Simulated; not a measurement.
Consider the ligand exchange at a B–C bond: `BC1O[AsH][SiH2]1` + `[CH3][AlH][OH]` → `B[O][AlH][CH3]` + `C1O[AsH][SiH2]1`.

Isolated molecules relaxed with PBE0-D4/def2-TZVP; ΔE leaves out vibrations. CBS: MP2 limit from def2 TZ/QZ plus the TZ coupled-cluster correction, frozen cores. Functionals use def2-TZVPP. B3LYP here is the variant with VWN-RPA as its local correlation; programs differ in this. For As outer-core shells are correlated without core-valence functions, which leaves a few kJ/mol of doubt a bond. Scalar relativity is left out up to krypton. One conformer a species, not always the lowest.

Problem. Is it downhill or uphill in electronic energy at CCSD(T)/CBS, and by how much? (Best estimate.)

Solution. Computed: Downhill: ΔE = -1.22 eV.

Problem. What do these levels give: PBE-D4, B3LYP-D4, r2SCAN, PBE0, SCS-MP2/def2-QZVPP, CCSD/CBS(def2)? (Best estimate.)

Solution. The calculation gave: PBE-D4 -1.07, B3LYP-D4 -1.28, r2SCAN -1.17, PBE0 -1.17, SCS-MP2/def2-QZVPP -1.30, CCSD/CBS(def2) -1.28 eV.

Largest T1 diagnostic among the species: 0.014.

In def2-TZVPP, CCSD(T) changes the Hartree–Fock value by +0.38 eV (the triples alone add +0.06 eV) and MP2 changes it by +0.40 eV. From PBE to PBE0 (25 % exact exchange), in def2-TZVPP and without D4, ΔE moves by −0.06 eV. The D4 term adds +0.07 eV with B3LYP and +0.03 eV with PBE0; it sums over pairs of atoms, weighted by their polarisabilities, and B3LYP, whose exchange is more repulsive, gets the larger term.

Wall times of runs on species here (8 to 11 atoms): PBE-D4/def2-TZVPP single point (4 runs), 1.9 to 3.1 s each on 2 to 4 threads; PBE0-D4/def2-TZVP vibrational analysis (2 runs), 98 s to 2.2 min each on 2 threads. They ran on Arm Neoverse V1 or Intel Xeon Platinum 8581C (where recorded). Some hosts were shared, and the program was a development build.
